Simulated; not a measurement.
Reactions of CH5FGaNSi (`F[SiH2]N=[CH][GaH2]`).

Program: an electronic-structure code. Geometries: PBE0-D4/def2-TZVP. ΔE: electronic, gas phase. CCSD(T)/CBS is the MP2 limit (def2-TZVPP, def2-QZVPP) plus CCSD(T) − MP2 in def2-TZVPP, frozen cores. This one scheme is used for every species, atoms too. Double bonds are as drawn, so ΔE can hold a change between cis and trans. Open shells (•) are unrestricted, without spin–orbit coupling. Spin–orbit coupling would lower the free atoms: a little for C, F, Si; clearly for Ga. Bonds to Ga are less sure, by a few kJ/mol each and by 10 to 20 or more in all where they break to atoms, as the def2 sets lack core-valence functions. Scalar relativity is left out up to krypton. One conformer a species, not always the lowest. Close contacts that the SMILES don't draw, and that count in the energies: Ga···N 2.25 Å in `F[SiH2]/N=[CH]/[GaH2]`.

Problem. Order these by ΔE at CCSD(T)/CBS, lowest first. (Estimate.)
A. `F[SiH2]/N=[CH]/[GaH2]` → `N=[CH][Ga]([F])[SiH3]`
B. `F[SiH2]/N=[CH]/[GaH2]` + `CNC` → `C[N](C)[GaH2]` + `C=N[SiH2]F`
C. `F[SiH2]/N=[CH]/[GaH2]` + `O[SiH3]` → `[SiH3][O][GaH2]` + `C=N[SiH2]F`
D. `F[SiH2]/N=[CH]/[GaH2]` + H–F → `F/C=N/[SiH2]F` + `[GaH3]`
E. `F[SiH2]/N=[CH]/[GaH2]` + H₂ → `[GaH3]` + `C=N[SiH2]F`
F. `F[SiH2]/N=[CH]/[GaH2]` → C• + F• + Ga• + 5 H• + N• + Si•

Solution. C (-23.0 kcal/mol), B (-17.1 kcal/mol), E (-5.8 kcal/mol), D (+4.5 kcal/mol), A (+15.3 kcal/mol), F (+803.8 kcal/mol).

Largest T1 diagnostic: 0.015, for `F[SiH2]/N=[CH]/[GaH2]`.

Wall times of runs on species here (2 to 12 atoms): CCSD(T)/def2-QZVPP single point (3 runs), 0.15 to 29 s each on 2 threads; PBE0-D4/def2-TZVP vibrational analysis (9 runs), 0.15 s to 2.8 min each on 2 to 4 threads. They ran on Arm Neoverse V1 or Arm Neoverse V2 (where recorded). Some hosts were shared with other jobs. The program was a development build.
